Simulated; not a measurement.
`O[SiH]1CC=C1F` → `C#C[SiH](F)OC`  (isomerisation)

Computed with an electronic-structure code on PBE0-D4/def2-TZVP structures; ΔE is electronic, products minus reactants. CBS: MP2 limit from def2 TZ/QZ plus the TZ coupled-cluster correction, frozen cores. Functionals use def2-TZVPP. Each species was taken in one conformer, which may not be the lowest.

| level | ΔE (kJ/mol) | difference from CCSD(T)/CBS |
| --- | --- | --- |
| PBE-D4 | -73.8 | 47.9 |
| r2SCAN-D4 | -98.0 | 23.7 |
| PBE0-D4 | -75.9 | 45.8 |
| r2SCAN | -98.0 | 23.7 |
| PBE0 | -76.7 | 45.0 |
| MP2/def2-TZVPP | -126.2 | -4.5 |
| SCS-MP2/def2-TZVPP | -136.1 | -14.4 |
| CCSD/def2-TZVPP | -125.0 | -3.3 |
| SCS-MP2/def2-QZVPP | -137.6 | -15.9 |
| CCSD/CBS(def2) | -126.1 | -4.4 |
| CCSD(T)/CBS | -121.7 | 0 |

Largest T1 diagnostic among the species: 0.012.

In def2-TZVPP, CCSD(T) changes the Hartree–Fock value by +33.4 kJ/mol (the triples alone add +4.5 kJ/mol) and MP2 changes it by +27.7 kJ/mol.

CCSD(T)/CBS has its own doubt, a few kJ/mol and more with outer-core shells, so smaller differences from it don't rank the levels.

Wall-clock times of runs on species here (11 atoms): PBE-D4/def2-TZVPP single point (2 runs), 2.8 to 3 s each; CCSD(T)/def2-TZVPP single point (2 runs), 4.4 to 4.5 min each. They ran on 4 threads of Arm Neoverse V1. The hosts were shared with other jobs. The program was a development build.
